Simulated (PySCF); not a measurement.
H3BClFOSi (SMILES FB(Cl)O[SiH3]), singlet, geometry from GFN2-xTB. Base run: PySCF with CASSCF(2,3)/STO-3G.

The PySCF input:
```python
from pyscf import gto, scf, mcscf
import numpy

mol = gto.Mole()
mol.atom = '''
    B     0.14418482    0.29740307    0.56216464
    Cl   -0.35005357   -0.39529398    2.06108687
    F     0.82122617    1.44773875    0.62154430
    O    -0.12399137   -0.26520221   -0.58008658
    Si   -0.06911874   -0.32816783   -2.21627599
    H     0.67482107    0.81657958   -2.73714645
    H    -1.48184347   -0.29799247   -2.58023272
    H     0.60556652   -1.59928627   -2.45726300
'''
mol.basis = 'sto-3g'
mol.verbose = 4
mol.build()

mf = scf.RHF(mol)
mf.kernel()
mc = mcscf.CASSCF(mf, 3, 2)
mc.fix_spin_(ss=0.0)
mc.kernel()
occ = numpy.linalg.eigvalsh(mc.fcisolver.make_rdm1(mc.ci, mc.ncas, mc.nelecas))[::-1]
ss = mc.fcisolver.spin_square(mc.ci, mc.ncas, mc.nelecas)[0]
print('natural occupations', occ.round(4), ' <S^2>', round(ss, 4))
```

Variants of this job, named by their change:

| change | ΔE vs base (kcal/mol) | natural occupations | <S^2> of the state |
|---|---|---|---|
| base | 0.000 | 1.99 0.01 0.00 | 0.00 |
| start = MP2 natural orbitals | 0.000 | 1.99 0.01 0.00 | 0.00 |
| fix_spin_ = off | 0.000 | 1.99 0.01 0.00 | 0.00 |
| state_average = 2 states | 4.14 | - | - |
| active space = 8 electrons, 9 orbitals | … | … | 0.00 |
| correction = SC-NEVPT2 | -85.5 | 1.99 0.01 0.00 | 0.00 |
| conv_tol = 1e-5 | 0.001 | 1.99 0.01 0.00 | 0.00 |
| active space = 10 electrons, 9 orbitals | -38.68 | 2.00 1.99 1.98 1.97 1.97 0.03 0.03 0.02 0.01 | 0.00 |
| solver = newton | … | … | 0.00 |
| orbitals = fixed (CASCI); correction = SC-NEVPT2 | -85.2 | 2.00 0.00 0.00 | 0.00 |
| active space = 8 electrons, 7 orbitals | … | … | 0.00 |

Problem. What belongs in the gaps?

Solution. 
- active space = 8 electrons, 9 orbitals, ΔE vs base (kcal/mol): -37.92
- active space = 8 electrons, 9 orbitals, natural occupations: 1.99 1.98 1.97 1.97 0.03 0.03 0.02 0.01 0.00
- solver = newton, ΔE vs base (kcal/mol): 0.69
- solver = newton, natural occupations: 1.98 0.01 0.00
- active space = 8 electrons, 7 orbitals, ΔE vs base (kcal/mol): -28.45
- active space = 8 electrons, 7 orbitals, natural occupations: 2.00 1.99 1.98 1.97 0.03 0.02 0.01

Active orbitals are taken around the Fermi level unless the row says otherwise; CASSCF can end in different local minima, and two programs can end on different orbitals. State-averaged rows give the lowest state.
